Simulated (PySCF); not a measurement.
# A survey of $^{29}$Si NMR shifts

- geometry from GFN2-xTB
- GIAO PBE0/pcSseg-1 shieldings
- run in PySCF
- one conformer, equivalent nuclei averaged, gas phase, relativity neglected

Shieldings were converted by a linear fit to measured shifts: $^{29}$Si: δ = 279.94 − 0.822σ (rms 8.9 ppm, 72 shifts, 25.8 ppm with the 6 outliers that the fit left out vs TMS, solution or neat liquid). Occasional misses reach two or three times the rms, and more in compound classes unlike the fitted ones.

Give the $^{29}$Si shifts of `CC#C[Si@H](C)C(Cl)Cl`, `C#C[SiH2][C@@H](CF)C(Cl)Cl`, `F[C@H]([SiH3])C[SiH2][SiH2]O[SiH3]`, `C#C[Si@@](F)(C#CC)CCC`, `CC#C[SiH](CCl)CCl`, `C[Si@@H]1O[Si@@H](Cl)[SiH2][SiH2]1`, `CC#C[Si@@H](CCl)[C@H](F)Cl`.

Results:


| compound | environment | δ (ppm) |
| --- | --- | --- |
| CC#C[Si@H](C)C(Cl)Cl | silicon bonded to 3 C, H | -38.0 |
| C#C[SiH2][C@@H](CF)C(Cl)Cl | silicon bonded to 2 C, 2 H | -59.4 |
| [F:1][C@H:2]([SiH3:3])[CH2:4][SiH2:5][SiH2:6][O:7][SiH3:8] | Si6: silicon bonded to O, Si, 2 H | -31.5 |
| [F:1][C@H:2]([SiH3:3])[CH2:4][SiH2:5][SiH2:6][O:7][SiH3:8] | Si8: silicon bonded to O, 3 H | -43.7 |
| [F:1][C@H:2]([SiH3:3])[CH2:4][SiH2:5][SiH2:6][O:7][SiH3:8] | Si3: silicon bonded to C, 3 H | -61.1 |
| [F:1][C@H:2]([SiH3:3])[CH2:4][SiH2:5][SiH2:6][O:7][SiH3:8] | Si5: silicon bonded to C, Si, 2 H | -73.7 |
| C#C[Si@@](F)(C#CC)CCC | silicon bonded to 3 C, F | -33.2 |
| CC#C[SiH](CCl)CCl | silicon bonded to 3 C, H | -41.2 |
| [CH3:1][Si@@H:2]1[O:3][Si@@H:4]([Cl:5])[SiH2:6][SiH2:7]1 | Si4: silicon bonded to Cl, O, Si, H, in a 5-membered ring | 0.0 |
| [CH3:1][Si@@H:2]1[O:3][Si@@H:4]([Cl:5])[SiH2:6][SiH2:7]1 | Si2: silicon bonded to C, O, Si, H, in a 5-membered ring | -6.6 |
| [CH3:1][Si@@H:2]1[O:3][Si@@H:4]([Cl:5])[SiH2:6][SiH2:7]1 | Si6: silicon bonded to 2 Si, 2 H, in a 5-membered ring | -105.0 |
| [CH3:1][Si@@H:2]1[O:3][Si@@H:4]([Cl:5])[SiH2:6][SiH2:7]1 | Si7: silicon bonded to 2 Si, 2 H, in a 5-membered ring | -109.2 |
| CC#C[Si@@H](CCl)[C@H](F)Cl | silicon bonded to 3 C, H | -45.0 |

Time and hardware: 7 timed runs behind this (PBE0/pcSseg-1 NMR shielding; inputs of 16 to 21 atoms) took 35 to 93 s of wall time each (median 56 s), on one thread of various Arm Neoverse processors. The hosts were shared with other jobs.
